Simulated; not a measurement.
The argon ion Ar+, 17 electrons, occupied as [Ne] 3s2 3p4 4s1 (not the ground configuration).

Method: non-relativistic Kohn-Sham, PW91, spin-polarised, spherical densities, point nucleus; open shells are filled with parallel spins first; computed with a radial shooting solver on a logarithmic mesh with Libxc functionals.

Energy parts (eV):
| part | energy |
|---|---|
| total | -14322.531 |
| kinetic | 14306.920 |
| electron-nucleus | -33755.565 |
| Hartree | 5948.306 |
| exchange-correlation | -822.192 |

Orbitals (lengths in bohr, moments of r in powers of bohr):
| orbital | occ. | eigenvalue (eV) | <r^4> | <1/r> | <r> |
|---|---|---|---|---|---|
| 1s up | 1 | -3130.714 | 0.0002562 | 17.54 | 0.08621 |
| 1s down | 1 | -3130.224 | 0.0002561 | 17.55 | 0.08620 |
| 2s up | 1 | -317.1001 | 0.07566 | 3.527 | 0.4162 |
| 2s down | 1 | -316.6440 | 0.07526 | 3.526 | 0.4160 |
| 2p up | 3 | -252.4511 | 0.06592 | 3.448 | 0.3770 |
| 2p down | 3 | -251.8297 | 0.06550 | 3.447 | 0.3768 |
| 3s up | 1 | -43.9009 | 6.818 | 1.038 | 1.336 |
| 3s down | 1 | -41.2122 | 7.062 | 1.034 | 1.343 |
| 3p up | 3 | -29.0871 | 11.31 | 0.9217 | 1.475 |
| 3p down | 1 | -26.5188 | 12.16 | 0.9134 | 1.493 |
| 3d up | 0 | -8.7902 | 82.30 | 0.6039 | 2.183 |
| 3d down | 0 | -6.7965 | 97.09 | 0.5769 | 2.298 |
| 4s up | 1 | -8.6564 | 436.5 | 0.3374 | 3.878 |
| 4p up | 0 | -5.9672 | 932.3 | 0.2793 | 4.669 |

The highest occupied level is 4s up at -8.656 eV. The configuration is held as typed, so some empty levels lie below it. The density falls to 0.001 e/bohr^3 at r = 4.46 bohr.

Timing: the run behind this took 0.14 s (wall time) on one thread (processor not recorded).
